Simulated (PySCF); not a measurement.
Species: Cu(SMe2)(vinyl), C4H9CuS (singlet state).
Structure used (PBE0-D3(BJ)/def2-SVP), in Å, numbered top down from 1:
```
atom  x, y, z in Å
Cu1    0.143    0.449   -0.703
S2     0.134    0.374    1.544
C3     1.131   -1.090    1.906
C4    -1.522   -0.247    1.919
H5     0.802   -1.949    1.306
H6     1.075   -1.323    2.979
H7     2.167   -0.842    1.643
H8    -1.758   -1.130    1.310
H9    -1.599   -0.483    2.989
H10   -2.227    0.559    1.674
C11    0.125    0.483   -2.597
C12    0.462    1.534   -3.361
H13   -0.188   -0.410   -3.165
H14    0.793    2.492   -2.938
H15    0.429    1.506   -4.462
```

The closed-shell ground state was solved at several levels (PySCF, density fitting, gas phase, non-relativistic).

```json
{"level": "PBE/pcSseg-1 (pcSseg-2 on Cu)", "basis functions": "210", "total energy (Eh)": "-2195.9163", "HOMO (eV)": "-4.61", "LUMO (eV)": "-1.08", "gap (eV)": "3.53", "dipole (D)": "6.06"}
{"level": "B3LYP/pcSseg-1 (pcSseg-2 on Cu)", "basis functions": "210", "total energy (Eh)": "-2196.6209", "HOMO (eV)": "-5.56", "LUMO (eV)": "-0.38", "gap (eV)": "5.18", "dipole (D)": "6.42"}
{"level": "wB97X-D/def2-SVPD", "basis functions": "213", "total energy (Eh)": "-2196.0681", "HOMO (eV)": "-7.58", "LUMO (eV)": "1.15", "gap (eV)": "8.73", "dipole (D)": "6.74"}
```

(1) Estimate the row for PBE0/pcSseg-1 (pcSseg-2 on Cu), a basis of 210 functions; the other rows only guide the guess.

(2) Over all these levels, which gives the widest orbital gap and which the narrowest?

(3) In the pcSseg-1 (pcSseg-2 on Cu) basis, how does the gap go with the fixed share of exact exchange?

(4) How far do the dipole and the HOMO energy spread over the levels?

Results:

(1) Total energy -2195.9523 Eh, HOMO -5.71 eV, LUMO -0.15 eV, gap 5.56 eV, dipole 6.54 D.

(2) wB97X-D/def2-SVPD (range-separated hybrid) has the widest, 8.73 eV, and PBE/pcSseg-1 (pcSseg-2 on Cu) (GGA) the narrowest, 3.53 eV. Functional and basis both differ between the two, so the spread mixes both effects.

(3) PBE (0 %) 3.53 eV; B3LYP (20 %) 5.18 eV; PBE0 (25 %) 5.56 eV. Each rise in the share widens the gap here.

(4) The dipole runs from 6.06 to 6.74 D (mean 6.44 D) and the HOMO from -7.58 to -4.61 eV.

The pairwise dispersion term of wB97X-D wasn't added to the energies; at a given geometry it leaves orbitals and properties as they are.

Wall time of the runs with 15 atoms in the input: B3LYP/pcSseg-1 Cu:pcSseg-2 NMR shielding, 41 s; PBE0/pcSseg-1 Cu:pcSseg-2 NMR shielding, 69 s; PBE/pcSseg-1 Cu:pcSseg-2 NMR shielding, 74 s; TDDFT wB97X-D/def2-SVPD, 85 s. They ran on one thread of Intel Xeon Platinum 8259CL. The times give a sense of scale, and aren't a controlled comparison. The hosts were shared with other jobs, which can slow a run.
